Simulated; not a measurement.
Reactions of `COBCl`.

Calculated with an electronic-structure code (gas phase, PBE0-D4/def2-TZVP geometries, no zero-point term in ΔE). CCSD(T)/CBS adds triple-zeta CCSD(T) − MP2 to the extrapolated MP2 energy (def2 sets, frozen cores). This one scheme is used for every species. Functionals use def2-TZVPP. B3LYP here is the variant with VWN-RPA as its local correlation; programs differ in this. No spin–orbit coupling; open shells (•) take unrestricted orbitals. For Br outer-core shells are correlated without core-valence functions, which leaves a few kJ/mol of doubt a bond. Scalar relativity is left out up to krypton. Each species was taken in one conformer, which may not be the lowest. Close contacts that the SMILES don't draw, and that count in the energies: Cl···Al 2.55 Å in `[CH3][Al]([CH3])[O]BCl`; O···B 1.66 Å in `BC(O)O`; O···B 1.70 Å in `BC(O)OBCl`.

```csv
reaction,B2PLYP (kcal/mol),B3LYP-D4 (kcal/mol),PBE-D4 (kcal/mol),ωB97X-V (kcal/mol)
`COBCl` + HBr → `COBBr` + HCl,2.6,2.7,2.5,2.7
`COBCl` + `OCS` → `SCOBCl` + CH₃OH,-0.2,-0.5,-0.3,-0.2
`COBCl` + `N=C=O` → `O=C=NBCl` + CH₃OH,9.4,8.9,8.8,9.8
`COBCl` + `[CH3][Al]([CH3])[OH]` → `[CH3][Al]([CH3])[O]BCl` + CH₃OH,-2.2,-3.1,-4.4,-4.0
`COBCl` + `CBF` → `CB(F)BCl` + CH₃OH,43.2,42.2,40.0,41.5
`COBCl` + `N[SiH2]CCl` → `CN[SiH2]CCl` + `OBCl`,-2.8,-3.2,-3.9,-3.2
`COBCl` + H₂ → `BOC` + HCl,17.3,17.6,18.9,17.5
`COBCl` + `BC(O)O` → `BC(O)OBCl` + CH₃OH,5.2,5.1,5.9,4.7
`COBCl` + `[SiH3]`• → `CO[B]Cl`• + SiH₄,14.3,13.7,13.8,14.2
`COBCl` + `[OH][Al]([OH])[Cl]` → `C[O][Al]([OH])[Cl]` + `OBCl`,1.3,0.9,1.1,1.0
```

Give the CCSD(T)/CBS values in the same order. (Estimate.)

Computed: 1.7, -0.3, 9.5, -4.4, 41.5, -3.6, 17.5, 4.5, 14.1, 1.5 kcal/mol.

Largest T1 diagnostic: 0.018, for `N=C=O`.

Wall-clock times of runs on species here (2 to 13 atoms): PBE-D4/def2-TZVPP single point (25 runs), 0.1 to 5.5 s each on 2 to 4 threads, plus one NVIDIA H100 GPU for one of the runs; PBE0-D4/def2-TZVP vibrational analysis (22 runs), 0.15 s to 4.7 min each on 2 to 4 threads. They ran on various AMD EPYC, Arm Neoverse and Intel Xeon processors (where recorded). Some hosts and some GPUs were shared with other jobs. The program was a development build.
